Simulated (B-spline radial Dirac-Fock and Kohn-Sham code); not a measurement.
**Elastic scattering of 577 eV electrons by neutral einsteinium**

Method: relativistic (Dirac) partial waves in the static field of the Dirac-Fock atom with Furness-McCarthy exchange, without polarisation or absorption potentials. Computed with a radial B-spline solver.

Input file task.json (cfg lists n, l and occupation; rrms is the nuclear radius in fm):

```json
{"items": [{
  "Z": 99,
  "q": 0,
  "cfg": [[1, 0, 2], [2, 0, 2], [2, 1, 6], [3, 0, 2], [3, 1, 6], [3, 2, 10], [4, 0, 2], [4, 1, 6], [4, 2, 10], [4, 3, 14], [5, 0, 2], [5, 1, 6], [5, 2, 10], [5, 3, 11], [6, 0, 2], [6, 1, 6], [7, 0, 2]],
  "A": 252,
  "rrms": 5.8505,
  "do": "elastic",
  "energies": [[577.0, 0]],
  "theta": [0, 0.5, 1, 2, 4, 8, 12, 16, 24, 32, 45, 60, 75, 90, 105, 120, 135, 150, 165, 180]
}]}
```

Command: `python xray2_run.py task.json out`

```
θ (°)  dσ/dΩ (Å²/sr)  Sherman function
    0           60.8             0.000
  0.5           60.3             0.000
    1           58.6             0.000
    2           52.5             0.000
    4           35.3             0.000
    8           11.6             0.001
   12           4.35             0.006
   16           2.12             0.018
   24          0.876             0.030
   32          0.328            -0.012
   45         0.0941            -0.114
   60          0.238             0.123
   75         0.0166             0.641
   90          0.109            -0.233
  105          0.120            -0.146
  120        0.00187            -0.654
  135         0.0750             0.007
  150         0.0109            -0.111
  165          0.135            -0.014
  180          0.359             0.000
```

The total elastic cross section is 4.22 Å², the first transport cross section 1.04 Å² and the second, weighted with (3/2) sin²θ, 1.37 Å². The mean deflection is ⟨1 − cos θ⟩ = 0.247, and 11 % of the collisions scatter beyond 90°.

On this grid of angles the cross section has minima near 45°, 75°, 120°, 150°, from interference among the few low partial waves with large phase shifts.
